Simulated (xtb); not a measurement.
C₂H₆Se₂, charge +1, doublet, geometry from GFN2-xTB (a state made from the parent by changing its charge; the spin is typed, not shown lowest); GFN2-xTB with ALPB(water) (xtb).

This input is right and runs as meant.

Here is a job for xtb.
```
$ xtb mol.xyz --gfn 2 --chrg 1 --uhf 1 --alpb water --json

# file mol.xyz
10

C      2.37756054    -0.21641952    -0.30834299
Se     0.82015415     0.55889952     0.56367525
Se    -0.82015415    -0.55889952    -0.56367525
C     -2.37756054     0.21641952     0.30834299
H      3.25672753     0.23884258     0.14375428
H      2.35814649     0.00575373    -1.37307200
H      2.39915285    -1.29187213    -0.14610500
H     -3.25672753    -0.23884258    -0.14375428
H     -2.39915285     1.29187213     0.14610500
H     -2.35814649    -0.00575373     1.37307200
```

It converges to -13.32935 Eh.

Edit:
```diff
-$ xtb mol.xyz --gfn 2 --chrg 1 --uhf 1 --alpb water --json
+$ xtb mol.xyz --gfn 2 --chrg 1 --uhf 1 --json
 # file mol.xyz
-10
+9
```

**Question.** Predict the outcome of the edited job.

**Answer.** The first line of the XYZ file counts one atom too few, so the last H is not read. The command also drops `--alpb water`, so the run is in the gas phase and lacks the solvation term (-0.078 Eh for the correct input). The run ends without an error, but with the wrong result: -12.67438 Eh against -13.32935 Eh for the correct input (411.0 kcal/mol from both changes together, most of it from the missing atom). Signs: gap 0.80 eV in place of 3.13 eV; gradient norm 0.088 Eh/bohr in place of 0.002 Eh/bohr.

Edit:
```diff
-H      2.39915285    -1.29187213    -0.14610500
+H     2.38403823   -0.53905530   -0.25967159
```

**Question.** What does the program do after this edit?

**Answer.** Atom 7 was placed far too close to atom 1. The run ends without an error, but with the wrong result: -9.94965 Eh against -13.32935 Eh for the correct input (3.38 Eh). Signs: gap 3.10 eV in place of 3.13 eV; gradient norm 17.270 Eh/bohr in place of 0.002 Eh/bohr.

Edit:
```diff
-$ xtb mol.xyz --gfn 2 --chrg 1 --uhf 1 --alpb water --json
+$ xtb mol.xyz --gfn 2 --chrg 1 --uhf 1 --alpb water --charge=0 --json
```

**Question.** Predict the outcome of the edited job.

**Answer.** An option is misspelt. The program ignores the option; the run is otherwise unchanged.

Edit:
```diff
-$ xtb mol.xyz --gfn 2 --chrg 1 --uhf 1 --alpb water --json
+$ xtb mol.xyz --gfn 2 --chrg 1 --uhf 2 --alpb water --json
```

**Question.** What does the program do after this edit?

**Answer.** --uhf was given the multiplicity, not the number of unpaired electrons. The program accepts it and gives the same energy as the correct input, -13.32935 Eh, so here the slip does no harm.
